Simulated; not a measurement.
Reaction (substitution at a C–C bond): `CC#CCC` + `[OH][SnH3]` → `CC[O][SnH3]` + `C#CC`

Gas-phase electronic energies from the program, PBE0-D4/def2-TZVP geometries. CCSD(T)/CBS adds triple-zeta CCSD(T) − MP2 to the extrapolated MP2 energy (def2 sets, frozen cores). This one scheme is used for every species. Functionals use def2-TZVPP. B3LYP here is the variant with VWN-RPA as its local correlation; programs differ in this. def2 core potentials past Kr. For Sn outer-core shells are correlated without core-valence functions, which leaves a few kJ/mol of doubt a bond. One conformer a species, not always the lowest.

`CC#CCC`:

```xyz
13

C     0.361   -0.981    2.532
C     0.004   -0.628    1.170
C    -0.295   -0.338    0.042
C    -0.637    0.033   -1.322
C     0.192    1.202   -1.846
H    -0.470   -0.796    3.217
H     1.217   -0.397    2.878
H     0.626   -2.039    2.607
H    -0.503   -0.837   -1.975
H    -1.702    0.285   -1.369
H     0.047    2.089   -1.226
H     1.256    0.958   -1.837
H    -0.095    1.448   -2.871
```

`[OH][SnH3]`:

```xyz
6

O    -1.001   -0.108   -1.114
Sn    0.312    0.215    0.318
H    -1.227   -1.034   -1.219
H     1.744   -0.642   -0.056
H    -0.353   -0.330    1.796
H     0.524    1.899    0.275
```

`CC[O][SnH3]`:

Cartesian coordinates in Å:
```
C 0.599 1.488 1.226
C 0.302 0.664 -0.005
O -0.275 -0.559 0.389
Sn -0.783 -1.861 -0.995
H 1.290 0.954 1.882
H 1.050 2.445 0.950
H -0.319 1.683 1.782
H 1.234 0.497 -0.570
H -0.375 1.225 -0.668
H -1.940 -1.111 -2.006
H -1.412 -3.169 -0.113
H 0.629 -2.255 -1.873
```

`C#CC`:

Cartesian coordinates in Å:
```
C 0.348 1.083 1.263
C 0.102 0.319 0.372
C -0.194 -0.605 -0.705
H 0.566 1.762 2.054
H -0.987 -0.213 -1.347
H 0.688 -0.776 -1.325
H -0.523 -1.569 -0.311
```

Task: Is it downhill or uphill in electronic energy at CCSD(T)/CBS, and by how much? (An estimate is asked.)

Result: Computed: Uphill: ΔE = +0.61 eV.

Task: What do these levels give: LDA (SPW92), PBE-D4, BLYP-D4, r2SCAN-D4, B3LYP-D4, B2PLYP, BHLYP, CAM-B3LYP, LC-ωPBE, SCS-MP2/def2-TZVPP, CCSD(T)/def2-TZVPP, HF/def2-QZVPP? (Estimate.)

Result: the program gave: LDA (SPW92) 0.67, PBE-D4 0.66, BLYP-D4 0.58, r2SCAN-D4 0.64, B3LYP-D4 0.61, B2PLYP 0.63, BHLYP 0.63, CAM-B3LYP 0.61, LC-ωPBE 0.68, SCS-MP2/def2-TZVPP 0.64, CCSD(T)/def2-TZVPP 0.61, HF/def2-QZVPP 0.60 eV.

Largest T1 diagnostic among the species: 0.014.

At CCSD(T), def2-SVP lies −0.09 eV from the extrapolated value and def2-TZVPP −0.01 eV. Leaving LDA and LC-ωPBE aside and taking each functional with its dispersion term where it has one, the values, not all of them listed here, spread over 0.11 eV, from BLYP-D4 to PBE-QIDH.

Wall times of runs on species here (6 to 13 atoms): BLYP-D4/def2-TZVPP single point (4 runs), 0.6 to 2.5 s each; LC-wPBE/def2-TZVPP single point (4 runs), 0.75 to 2.7 s each; B3LYP-D4/def2-TZVPP single point (4 runs), 0.95 to 6.5 s each; PBE0-D4/def2-TZVP relaxation (4 runs), 4.9 to 25 s each; CCSD(T)/def2-TZVPP single point (4 runs), 7 s to 4.6 min each; CCSD(T)/def2-QZVPP single point, 1.9 min. They ran on 4 threads of Arm Neoverse V1 or Intel Xeon Platinum 8488C. The hosts were shared with other jobs. The program was a development build.
